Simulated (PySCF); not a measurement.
C4H8, charge +1, doublet, geometry from GFN2-xTB (a state made from the parent by changing its charge; the spin is typed, not shown lowest); PySCF with B3LYP/6-31G*, SS(V)PE(dichloromethane).

Input for PySCF:
```python
from pyscf import gto, scf, dft, solvent

mol = gto.M(
    atom='''
C    -1.13577626   -0.86677985    0.11475461
C    -0.00941288    0.06011681    0.00636402
C     1.34040700   -0.44012578   -0.25310472
C    -0.22265270    1.42200559    0.15053469
H    -1.31507501   -1.07113406    1.18172380
H    -0.93886026   -1.82814455   -0.35636140
H    -2.07163326   -0.43218004   -0.24168180
H     1.45856313   -1.49101751    0.00499215
H     2.11196570    0.17459076    0.21441318
H     1.53885372   -0.35806296   -1.33301978
H     0.56087874    2.14036501   -0.04331421
H    -1.18008376    1.81428277    0.46195651
''',
    basis='6-31g*',
    charge=1,
    spin=1,
    verbose=4,
)

mf = dft.UKS(mol)
mf.xc = 'b3lyp'
mf = mf.PCM()
mf.with_solvent.method = 'SS(V)PE'
mf.with_solvent.eps = 8.93
mf.kernel()
mf.analyze()
```

The log (banner, timings and long lists left out):

```
PySCF version 2.14.0

[INPUT] verbose = 4
[INPUT] num. atoms = 12
[INPUT] num. electrons = 31
[INPUT] charge = 1
[INPUT] spin (= nelec alpha-beta = 2S) = 1
[INPUT] symmetry False subgroup None
[INPUT] Mole.unit = angstrom
[INPUT] Symbol           X                Y                Z      unit          X                Y                Z       unit  Magmom
[...]
nuclear repulsion = 120.275148241202
number of shells = 40
number of NR pGTOs = 140
number of NR cGTOs = 72
basis = 6-31g*
ecp = {}

******** <class 'pyscf.solvent._attach_solvent.PCMUKS'> ********
method = PCMUKS
initial guess = minao
damping factor = 0
level_shift factor = 0
DIIS = <class 'pyscf.scf.diis.CDIIS'>
diis_start_cycle = 1
diis_space = 8
diis_damp = 0
SCF conv_tol = 1e-09
SCF conv_tol_grad = None
SCF max_cycles = 50
direct_scf = True
direct_scf_tol = 1e-13
number electrons alpha = 16  beta = 15
XC library pyscf.dft.libxc version 7.1.2
    S. Lehtola, C. Steigemann, M. J. T. Oliveira, and M. A. L. Marques,  SoftwareX 7, 1–5 (2018)
XC functionals = b3lyp
    P. J. Stephens, F. J. Devlin, C. F. Chabalowski, and M. J. Frisch,  J. Phys. Chem. 98, 11623 (1994)
radial grids:
    Treutler-Ahlrichs [JCP 102, 346 (1995); DOI:10.1063/1.469408] (M4) radial grids

becke partition: Becke, JCP 88, 2547 (1988); DOI:10.1063/1.454033
pruning grids: <function nwchem_prune>
grids dens level: 3
symmetrized grids: False
atomic radii adjust function: <function treutler_atomic_radii_adjust>
small_rho_cutoff = 0
******** <class 'pyscf.solvent.pcm.PCM'> (In testing) ********

WARN: PCM is an experimental feature. It is still in testing.
Features and APIs may be changed in the future.

lebedev_order = 29 (302 grids per sphere)
eps = 8.93
frozen = False
Set gradient conv threshold to 3.16228e-05
tot grids = 134936
PCM E_diel = -0.00026872841396791
Solvent Energy = -0.00026872841396791
init E= -157.38868624801

PCM E_diel = -0.08119084747284
Solvent Energy = -0.08119084747284
cycle= 1 E= -156.953974249115  delta_E= 0.435  |g|= 0.217  |ddm|= 2.05
PCM E_diel = -0.0788595244052288
Solvent Energy = -0.0788595244052288
cycle= 2 E= -156.949490530534  delta_E= 0.00448  |g|= 0.235  |ddm|= 0.392
PCM E_diel = -0.0797871810873185
Solvent Energy = -0.0797871810873185
cycle= 3 E= -156.977803479259  delta_E= -0.0283  |g|= 0.0186  |ddm|= 0.19
PCM E_diel = -0.0795499998368726
Solvent Energy = -0.0795499998368726
cycle= 4 E= -156.977980647895  delta_E= -0.000177  |g|= 0.00866  |ddm|= 0.0265
PCM E_diel = -0.0796400435076619
Solvent Energy = -0.0796400435076619
cycle= 5 E= -156.978027788514  delta_E= -4.71e-05  |g|= 0.00187  |ddm|= 0.00961
PCM E_diel = -0.0796165378177074
Solvent Energy = -0.0796165378177074
cycle= 6 E= -156.97803071614  delta_E= -2.93e-06  |g|= 0.000868  |ddm|= 0.00324
PCM E_diel = -0.0796177679998989
Solvent Energy = -0.0796177679998989
cycle= 7 E= -156.978031257913  delta_E= -5.42e-07  |g|= 0.000479  |ddm|= 0.00135
PCM E_diel = -0.0796166339453173
Solvent Energy = -0.0796166339453173
cycle= 8 E= -156.978031395792  delta_E= -1.38e-07  |g|= 6.08e-05  |ddm|= 0.000571
PCM E_diel = -0.0796166374519741
Solvent Energy = -0.0796166374519741
cycle= 9 E= -156.978031399367  delta_E= -3.58e-09  |g|= 1.3e-05  |ddm|= 0.000104
PCM E_diel = -0.0796165891602156
Solvent Energy = -0.0796165891602156
cycle= 10 E= -156.978031399562  delta_E= -1.95e-10  |g|= 3.58e-06  |ddm|= 2.41e-05
PCM E_diel = -0.0796166157078068
Solvent Energy = -0.0796166157078068
Extra cycle  E= -156.978031399572  delta_E= -9.95e-12  |g|= 2.38e-06  |ddm|= 7.08e-06
converged SCF energy = -156.978031399572  <S^2> = 0.75201417  2S+1 = 2.0020132
**** SCF Summaries ****
Total Energy =                        -156.978031399571591
Nuclear Repulsion Energy =             120.275148241201748
One-electron Energy =                 -439.792156261806042
Two-electron Energy =                  162.618593236740509
Two-electron Coulomb Energy =          187.026417892236367
DFT Exchange-Correlation Energy =      -24.407824655495851
**** MO energy ****
[...]
spin_pop of  0 C 2px      -0.00384
spin_pop of  0 C 2py      -0.00051
spin_pop of  0 C 2pz       0.02188
spin_pop of  0 C 3px       0.00008
spin_pop of  0 C 3py       0.00011
spin_pop of  0 C 3pz       0.00035
spin_pop of  0 C 3dxy     -0.00001
spin_pop of  0 C 3dyz      0.00009
spin_pop of  0 C 3dz^2     0.00014
spin_pop of  0 C 3dxz      0.00006
spin_pop of  0 C 3dx2-y2    0.00002
spin_pop of  1 C 1s       -0.00000
spin_pop of  1 C 2s        0.00742
spin_pop of  1 C 3s       -0.00025
spin_pop of  1 C 2px       0.00481
spin_pop of  1 C 2py      -0.00510
spin_pop of  1 C 2pz       0.24100
spin_pop of  1 C 3px      -0.00003
spin_pop of  1 C 3py      -0.00019
spin_pop of  1 C 3pz       0.00039
spin_pop of  1 C 3dxy      0.00005
spin_pop of  1 C 3dyz      0.00078
spin_pop of  1 C 3dz^2    -0.00032
spin_pop of  1 C 3dxz     -0.00002
spin_pop of  1 C 3dx2-y2   -0.00001
spin_pop of  2 C 1s       -0.00000
spin_pop of  2 C 2s       -0.00145
spin_pop of  2 C 3s        0.00005
spin_pop of  2 C 2px      -0.00502
spin_pop of  2 C 2py      -0.00123
spin_pop of  2 C 2pz       0.02366
spin_pop of  2 C 3px       0.00007
spin_pop of  2 C 3py       0.00010
spin_pop of  2 C 3pz       0.00035
spin_pop of  2 C 3dxy      0.00000
spin_pop of  2 C 3dyz      0.00001
spin_pop of  2 C 3dz^2     0.00020
spin_pop of  2 C 3dxz      0.00009
spin_pop of  2 C 3dx2-y2   -0.00001
spin_pop of  3 C 1s       -0.00001
spin_pop of  3 C 2s        0.02605
spin_pop of  3 C 3s       -0.00041
spin_pop of  3 C 2px       0.07702
spin_pop of  3 C 2py       0.00664
spin_pop of  3 C 2pz       0.54034
spin_pop of  3 C 3px      -0.00010
spin_pop of  3 C 3py       0.00000
spin_pop of  3 C 3pz       0.00026
spin_pop of  3 C 3dxy      0.00003
spin_pop of  3 C 3dyz      0.00049
spin_pop of  3 C 3dz^2    -0.00068
spin_pop of  3 C 3dxz     -0.00025
spin_pop of  3 C 3dx2-y2    0.00006
spin_pop of  4 H 1s        0.03842
spin_pop of  4 H 2s        0.00046
spin_pop of  5 H 1s        0.00284
spin_pop of  5 H 2s        0.00004
spin_pop of  6 H 1s        0.00894
spin_pop of  6 H 2s        0.00025
spin_pop of  7 H 1s        0.00282
spin_pop of  7 H 2s        0.00004
spin_pop of  8 H 1s        0.00891
spin_pop of  8 H 2s        0.00025
spin_pop of  9 H 1s        0.03832
spin_pop of  9 H 2s        0.00046
spin_pop of  10 H 1s       -0.01689
spin_pop of  10 H 2s        0.00011
spin_pop of  11 H 1s       -0.01689
spin_pop of  11 H 2s        0.00011
 ** Mulliken Spin Density (per atom)  **
spin density of  0 C =      0.01696
spin density of  1 C =      0.24855
spin density of  2 C =      0.01684
spin density of  3 C =      0.64945
spin density of  4 H =      0.03888
spin density of  5 H =      0.00288
spin density of  6 H =      0.00919
spin density of  7 H =      0.00286
spin density of  8 H =      0.00917
spin density of  9 H =      0.03878
spin density of  10 H =     -0.01679
spin density of  11 H =     -0.01678
 ** Mulliken pop alpha/beta on meta-lowdin orthogonal AOs **
 ** Mulliken pop       alpha | beta **
In total            16.00000 | 15.00000
 ** Mulliken atomic charges   ( Nelec_alpha | Nelec_beta ) **
charge of  0C =     -0.31147  (     3.16422      3.14725 )
charge of  1C =      0.26996  (     2.98930      2.74075 )
charge of  2C =     -0.31154  (     3.16419      3.14735 )
charge of  3C =     -0.00452  (     3.32699      2.67754 )
charge of  4H =      0.18998  (     0.42445      0.38557 )
charge of  5H =      0.15371  (     0.42458      0.42171 )
charge of  6H =      0.15787  (     0.42566      0.41647 )
charge of  7H =      0.15343  (     0.42472      0.42185 )
charge of  8H =      0.15791  (     0.42563      0.41646 )
charge of  9H =      0.18967  (     0.42456      0.38577 )
charge of  10H =      0.17734  (     0.40294      0.41972 )
charge of  11H =      0.17766  (     0.40278      0.41956 )

WARN: System has nonzero charge 1; the dipole moment is origin-dependent.
Location of origin: [0. 0. 0.]

Dipole moment(X, Y, Z, Debye): -0.21994,  1.35979,  0.14643
```
